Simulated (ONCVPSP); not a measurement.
**erbium (Er): ONCV pseudisation with LDA (Perdew-Wang 92), scalar-relativistic reference atom.**

```json
{
 "Element": "Er (Z = 68)",
 "Generator": "ONCVPSP 4.0.1",
 "Type": "optimised norm-conserving Vanderbilt (ONCV)",
 "Functional": "LDA (Perdew-Wang 92)",
 "Relativity": "scalar-relativistic",
 "Frozen core": "[Xe]",
 "Valence charge": "14",
 "Reference configuration": "4f12 6s1.5 6p0.5",
 "Partial waves": "6s: rc 2.95 bohr, ncon 4, nbas 8, qcut 2 1/bohr, 2 projectors, debl 2.2 Ha; 6p: rc 3.80 bohr, ncon 4, nbas 9, qcut 2.4 1/bohr, 2 projectors, debl 2.4 Ha; d scattering state at 0.03 Ha: rc 3.30 bohr, ncon 3, nbas 5, qcut 2.5 1/bohr, 2 projectors, debl 1.6 Ha; 4f: rc 0.80 bohr, ncon 4, nbas 9, qcut 18.3 1/bohr, 2 projectors, debl 3.1 Ha",
 "Local potential": "polynomial inside 0.70 bohr (lpopt 4, dvloc0 0 Ha)",
 "Core correction": "Teter function fitted to the true core (icmod 2), fcfact 0.7"
}
```

All-electron outer shells of the reference configuration (LDA (PZ), scalar-relativistic, ld1.x):

```tsv
shell	level (eV)	outermost node (bohr)	outermost maximum (bohr)
5p	-27.32	0.65	1.28
6s	-4.46	1.51	3.26
4f	-4.14	–	0.51
6p	-1.55	1.86	4.62
```

(1) Is a potential produced?

Answers

(1) No. ONCVPSP 4.0.1 stopped with "test_data: must have ncon+3 <= nbas <= ncon+5, l= 2": the input breaks a rule of the program on the basis size: nbas must lie between ncon + 3 and ncon + 5.

Cost: the ONCVPSP run behind this lasted 0.01 s of wall time on one thread (processor not recorded).
